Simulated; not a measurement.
`O[SiH2][Ga]1[CH2][S]1` → `[CH2]1[S][GaH]1` + `O[SiH]`  (silylene formation by 1,1-elimination)

Calculated with an electronic-structure code (gas phase, PBE0-D4/def2-TZVP geometries, no zero-point term in ΔE). CBS: MP2 limit from def2 TZ/QZ plus the TZ coupled-cluster correction, frozen cores. This one scheme is used for every species. Functionals use def2-TZVPP. For Ga outer-core shells are correlated without core-valence functions, which leaves a few kJ/mol of doubt a bond. Scalar relativity is left out up to krypton. One conformer a species, not always the lowest.

```tsv
level	ΔE (kJ/mol)
PBE0-D4	223.6
MP2/def2-SVP	204.3
```

What does CCSD(T)/CBS give? (Best estimate.)

The calculation gave: +213.2 kJ/mol. The listed levels differ from it by 10.4, -8.9 kJ/mol.

What do rigid-rotor, harmonic-oscillator terms from PBE0-D4/def2-TZVP frequencies (298.15 K, 1 bar) make of the CCSD(T)/CBS value? (Best estimate.)

The calculation gave: ΔZPE = -10.6 kJ/mol, ΔH = +202.7 kJ/mol, ΔS = 141 J/(mol·K), ΔG = +160.6 kJ/mol. Modes under 50 cm⁻¹ make the entropy rough.

Largest T1 diagnostic among the species: 0.016.

The D4 term adds +12.3 kJ/mol with B3LYP and +6.9 kJ/mol with PBE0; it sums over pairs of atoms, weighted by their polarisabilities, and B3LYP, whose exchange is more repulsive, gets the larger term. In def2-TZVPP, CCSD(T) changes the Hartree–Fock value by +10.7 kJ/mol (the triples alone add +3.1 kJ/mol) and MP2 changes it by +24.9 kJ/mol.

B3LYP here is the variant with VWN-RPA as its local correlation; programs differ in this.

CCSD(T)/CBS has its own doubt, a few kJ/mol and more with outer-core shells, so smaller differences from it don't rank the levels.

Wall times of runs on species here (4 to 10 atoms): CCSD(T)/def2-SVP single point (3 runs), 0.2 to 9.5 s each; PBE0-D4/def2-TZVPP single point (3 runs), 0.3 to 6 s each; PBE0-D4/def2-TZVP relaxation (3 runs), 2.1 to 42 s each; CCSD(T)/def2-TZVPP single point (3 runs), 1 s to 4.6 min each; PBE0-D4/def2-TZVP vibrational analysis (3 runs), 6 s to 3.5 min each. They ran on 2 to 4 threads of Arm Neoverse V2 (where recorded). Some hosts were shared, so the times are rough. The program was a development build.
